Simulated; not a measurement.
The numbers below are computed, except where a source is named.
Fm4+, 96 electrons, occupied as [Rn] 5f10.

Level of theory: Dirac Kohn-Sham, BLYP, spin-unpolarised, spherical densities, point nucleus; open shells fill j = l - 1/2 first (a radial shooting solver on a logarithmic mesh with Libxc functionals).

Energy parts (eV):
| part | energy |
|---|---|
| total | -950263.91 |
| kinetic | 1232693.94 |
| electron-nucleus | -2513007.84 |
| Hartree | 345326.93 |
| exchange-correlation | -15276.93 |

Orbitals (lengths in bohr, moments of r in powers of bohr; r(90%) holds 90 % of the orbital's charge):
orbital  occ.  eigenvalue (eV)      <r^2>      <r>  r(90%)   <1/r>
1s1/2       2        -142626.0  0.0002039  0.01196  0.0224   145.0
2s1/2       2        -27556.07   0.002963  0.04936  0.0787   37.36
2p1/2       2        -26625.10   0.002003  0.03948  0.0677   37.16
2p3/2       4        -20767.50   0.003160  0.05089  0.0828   25.12
3s1/2       2        -7169.073    0.01928   0.1292   0.191   13.41
3p1/2       2        -6749.261    0.01718   0.1208   0.184   13.27
3p3/2       4        -5370.007    0.02321   0.1412   0.212   10.07
3d3/2       4        -4734.551    0.01722   0.1211   0.188   9.977
3d5/2       6        -4470.128    0.01880   0.1270   0.196   9.396
4s1/2       2        -1945.835    0.08791   0.2788   0.399   5.744
4p1/2       2        -1752.838    0.08685   0.2759   0.400   5.619
4p3/2       4        -1378.359     0.1126   0.3148   0.454   4.524
4d3/2       4        -1080.751     0.1096   0.3084   0.456   4.351
4d5/2       6        -1014.426     0.1174   0.3195   0.471   4.146
4f5/2       6        -622.2411     0.1062   0.3022   0.464   3.908
4f7/2       8        -603.8182     0.1098   0.3075   0.471   3.832
5s1/2       2        -483.4543     0.3588   0.5663   0.798   2.607
5p1/2       2        -404.1118     0.3827   0.5836   0.829   2.490
5p3/2       4        -306.8159     0.4961   0.6647   0.944   2.071
5d3/2       4        -192.3296     0.5972   0.7253    1.05   1.854
5d5/2       6        -177.8956     0.6429   0.7526    1.09   1.772
6s1/2       2        -104.5123      1.673    1.225    1.73   1.106
6p1/2       2         -80.0693      2.029    1.346    1.93  0.9925
6p3/2       4         -63.3259      2.773    1.574    2.25  0.8208
5f5/2       6         -51.8874      1.231    1.016    1.59   1.297
5f7/2       4         -49.6924      1.298    1.042    1.63   1.263
6d3/2       0         -36.0910      4.895    2.082    3.05  0.6064
6d5/2       0         -34.6611      5.289    2.166    3.17  0.5802
7s1/2       0         -34.5706      8.253    2.733    3.82  0.4684

The highest occupied level is 5f7/2 at -49.692 eV. The density falls to 0.001 e/bohr^3 at r = 3.19 bohr.

The run behind this took 0.22 s (wall time) on one thread (processor not recorded).
